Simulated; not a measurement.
The numbers below are computed, except where a source is named.
Q: Spin polarisation of the 3d8 shell in Ni. Start: [Ar] 3d(up 4, down 4) 4s2; electrons of 3d are moved from spin down to spin up, other shells keep equal spins. Code: a radial shooting solver on a logarithmic mesh with Libxc functionals. Model: scalar-relativistic Kohn-Sham, r2SCAN, spin-polarised, spherical densities, finite nucleus; meta-GGA in the generalised Kohn-Sham scheme; Fermi nuclear charge, rms radius of each element as measured or else 0.836 A^(1/3) + 0.57 fm. Estimate the energy gained and the exchange splitting at a moment of 2 Bohr magnetons.

A: At moment 2 the spin-polarisation energy is -1.323 eV and the 3d exchange splitting 2.646 eV, that is 1.323 eV per Bohr magneton; E = -I m^2/4 would give I = 1.323 eV.

Timing: of two timed runs behind this, the shorter took 0.12 s of wall time and the longer 0.13 s, on one thread (processor not recorded).
